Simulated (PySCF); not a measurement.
PySCF input (TPSSh/def2-TZVPD):

```python
from pyscf import gto, scf, dft

mol = gto.M(
    atom='''
    C     0.00751336    1.37087273    0.17539980
    C    -1.14438497    0.35348504    0.23860383
    S    -0.00513306   -1.04373398   -0.26528146
    C     1.14640594    0.33962309    0.24881721
    H     0.00839729    2.10697436    0.97620320
    H     0.01493500    1.89327114   -0.78020484
    H    -1.99362645    0.46471405   -0.42827414
    H    -1.47835350    0.10685418    1.24474232
    H     2.00284367    0.44053075   -0.41045608
    H     1.46838097    0.08902300    1.25788018
    H     0.00234600   -0.78550894   -1.59231227
    ''',
    basis='def2-tzvpd',
    charge=1,
    spin=0,
    verbose=4,
)

mf = dft.RKS(mol, xc='tpssh').density_fit(auxbasis='def2-universal-jkfit')
mf.grids.level = 3
mf.conv_tol = 1e-9
mf.max_cycle = 100
mf.max_memory = 1500
mf.kernel()
if not mf.converged:
    mf = mf.newton()
    mf.kernel(mf.make_rdm1())
mf.analyze()
```

End of the output:

```
Extra cycle  E= -516.514166071164  delta_E= 3.96e-11  |g|= 2.2e-05  |ddm|= 6.81e-05
converged SCF energy = -516.514166071164
**** SCF Summaries ****
Total Energy =                        -516.514166071163572
Nuclear Repulsion Energy =             174.449936403827451
One-electron Energy =                -1044.659871435089372
Two-electron Energy =                  353.695768960098349
Two-electron Coulomb Energy =          398.084879216619242
DFT Exchange-Correlation Energy =      -44.389110256520894
HOMO-LUMO gap [eV] =                     6.899181095214393
**** MO energy ****
MO #1   energy= -89.0061234275394  occ= 2
MO #2   energy= -10.3668702062967  occ= 2
MO #3   energy= -10.3668648680238  occ= 2
MO #4   energy= -10.3258789495603  occ= 2
MO #5   energy= -8.14999967734819  occ= 2
MO #6   energy= -6.09841449330648  occ= 2
MO #7   energy= -6.09724758238591  occ= 2
MO #8   energy= -6.09333781649375  occ= 2
MO #9   energy= -1.07176448320079  occ= 2
MO #10  energy= -0.914126847165235 occ= 2
MO #11  energy= -0.883878495980788 occ= 2
MO #12  energy= -0.777150592282979 occ= 2
MO #13  energy= -0.698611312934972 occ= 2
MO #14  energy= -0.667040477150465 occ= 2
MO #15  energy= -0.614459412694581 occ= 2
MO #16  energy= -0.611866501601784 occ= 2
MO #17  energy= -0.599942505143574 occ= 2
MO #18  energy= -0.542378342041402 occ= 2
MO #19  energy= -0.536624181617453 occ= 2
MO #20  energy= -0.512072586954076 occ= 2
MO #21  energy= -0.258532356032227 occ= 0
MO #22  energy= -0.223110475825742 occ= 0
MO #23  energy= -0.186772902069283 occ= 0
MO #24  energy= -0.142678008716024 occ= 0
MO #25  energy= -0.124851934765066 occ= 0
MO #26  energy= -0.109040509512718 occ= 0
MO #27  energy= -0.0925600682639075 occ= 0
MO #28  energy= -0.0868036905981162 occ= 0
MO #29  energy= -0.0794946112232475 occ= 0
MO #30  energy= -0.0738119765422145 occ= 0
MO #31  energy= -0.0697549402209639 occ= 0
MO #32  energy= -0.0637231179805299 occ= 0
MO #33  energy= -0.0574340216564958 occ= 0
MO #34  energy= -0.0483655718152827 occ= 0
MO #35  energy= -0.0172882803810553 occ= 0
MO #36  energy= -0.0172204925098039 occ= 0
MO #37  energy= -0.0113328714920714 occ= 0
MO #38  energy= -0.00437921178846972 occ= 0
MO #39  energy= 0.00523315778748736 occ= 0
MO #40  energy= 0.0158843912536033 occ= 0
MO #41  energy= 0.0251872379221807 occ= 0
MO #42  energy= 0.0501885239757397 occ= 0
MO #43  energy= 0.0567687859877618 occ= 0
MO #44  energy= 0.0613938366807773 occ= 0
MO #45  energy= 0.0641787562363352 occ= 0
MO #46  energy= 0.0734177719264756 occ= 0
MO #47  energy= 0.0741480987848815 occ= 0
MO #48  energy= 0.0837757816994318 occ= 0
MO #49  energy= 0.0988292542756848 occ= 0
MO #50  energy= 0.11022075597025   occ= 0
MO #51  energy= 0.116188031658079  occ= 0
MO #52  energy= 0.122672446874664  occ= 0
MO #53  energy= 0.127251313981302  occ= 0
MO #54  energy= 0.132780538361154  occ= 0
MO #55  energy= 0.136189377547797  occ= 0
MO #56  energy= 0.13871241239859   occ= 0
MO #57  energy= 0.147922787801574  occ= 0
MO #58  energy= 0.150132441751073  occ= 0
MO #59  energy= 0.16112937542172   occ= 0
MO #60  energy= 0.177080546741414  occ= 0
MO #61  energy= 0.184918602370624  occ= 0
MO #62  energy= 0.202099882068982  occ= 0
MO #63  energy= 0.205452252535068  occ= 0
MO #64  energy= 0.209517880660839  occ= 0
MO #65  energy= 0.224947389283305  occ= 0
MO #66  energy= 0.225459104196577  occ= 0
MO #67  energy= 0.236146737878461  occ= 0
MO #68  energy= 0.238452891781683  occ= 0
MO #69  energy= 0.245839816849559  occ= 0
MO #70  energy= 0.249658118202995  occ= 0
MO #71  energy= 0.255026203851828  occ= 0
MO #72  energy= 0.262859146290721  occ= 0
MO #73  energy= 0.268369304103155  occ= 0
MO #74  energy= 0.295318049574944  occ= 0
MO #75  energy= 0.295762798567398  occ= 0
MO #76  energy= 0.298902540717841  occ= 0
MO #77  energy= 0.300995598888077  occ= 0
MO #78  energy= 0.311163187953994  occ= 0
MO #79  energy= 0.351524212981421  occ= 0
MO #80  energy= 0.354756519848799  occ= 0
MO #81  energy= 0.360310057974875  occ= 0
MO #82  energy= 0.374639855851338  occ= 0
MO #83  energy= 0.379876166290459  occ= 0
MO #84  energy= 0.395000695859735  occ= 0
MO #85  energy= 0.413526365873331  occ= 0
MO #86  energy= 0.416838993002714  occ= 0
MO #87  energy= 0.427795411748571  occ= 0
MO #88  energy= 0.4563040331361    occ= 0
MO #89  energy= 0.458439793481594  occ= 0
MO #90  energy= 0.475286061731046  occ= 0
MO #91  energy= 0.480809212991844  occ= 0
MO #92  energy= 0.497668903871525  occ= 0
MO #93  energy= 0.520410050762233  occ= 0
MO #94  energy= 0.523457834536431  occ= 0
MO #95  energy= 0.523571444832177  occ= 0
MO #96  energy= 0.538372949898631  occ= 0
MO #97  energy= 0.5406930622702    occ= 0
MO #98  energy= 0.553947757196111  occ= 0
MO #99  energy= 0.566187488899242  occ= 0
MO #100 energy= 0.576216255550587  occ= 0
MO #101 energy= 0.583501070776938  occ= 0
MO #102 energy= 0.603696057177919  occ= 0
MO #103 energy= 0.6286630500705    occ= 0
MO #104 energy= 0.646464150819325  occ= 0
MO #105 energy= 0.66024299389084   occ= 0
MO #106 energy= 0.668863047766712  occ= 0
MO #107 energy= 0.737774214926482  occ= 0
```
